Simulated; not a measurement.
Reactions of C$_{2}$H$_{6}$F$_{2}$Si, SMILES `CC[SiH](F)F`.

Gas-phase electronic energies from the program, PBE0-D4/def2-TZVP geometries. CCSD(T)/CBS adds triple-zeta CCSD(T) − MP2 to the extrapolated MP2 energy (def2 sets, frozen cores). This one scheme is used for every species. Functionals use def2-TZVPP. Triplets are unrestricted, without spin–orbit coupling. def2 core potentials past Kr. For I, In outer-core shells are correlated without core-valence functions, which leaves a few kJ/mol of doubt a bond. One conformer a species, not always the lowest.

```tsv
reaction	HF/CBS(def2) (eV)	r2SCAN-D4 (eV)	PBE0-D4 (eV)	PBE-D4 (eV)	CCSD(T)/CBS(def2) (eV)
`CC[SiH](F)F` + `[SiH]Cl` → `C[Si]Cl` + `C[SiH](F)F`	-0.62	-0.75	-0.70	-0.71	-0.69
`CC[SiH](F)F` → `C[SiH](F)F` + `[CH2]` (triplet)	2.86	4.14	4.36	4.45	4.38
`CC[SiH](F)F` + `[F][In]([F])[SiH3]` → `CC[SiH](F)[SiH3]` + `[F][In]([F])[F]`	2.05	1.99	1.95	1.86	2.00
`CC[SiH](F)F` + `N#C[Si](Cl)(C#N)C#N` → `CC[Si](F)(F)Cl` + `N#C[SiH](C#N)C#N`	-0.31	-0.27	-0.27	-0.25	-0.26
`CC[SiH](F)F` + `O[SiH2]S` → `F[SiH](F)O[SiH2]S` + `CC`	-1.66	-1.35	-1.28	-1.21	-1.38
`CC[SiH](F)F` + `CN[SiH2]O` → `CN([SiH2]O)[SiH](F)F` + `CC`	-0.89	-0.84	-0.79	-0.76	-0.86
`CC[SiH](F)F` + `N=CI` → `CC[SiH](F)I` + `N=CF`	0.60	0.56	0.46	0.49	0.63
```

Largest T1 diagnostic: 0.018, for `[F][In]([F])[F]`.

Wall times of runs on species here: PBE0-D4/def2-TZVP vibrational analysis (16 runs), 1.9 s to 4.4 min each. They ran on 2 to 4 threads of various AMD EPYC, Arm Neoverse and Intel Xeon processors (where recorded). Some shared hosts; development build.
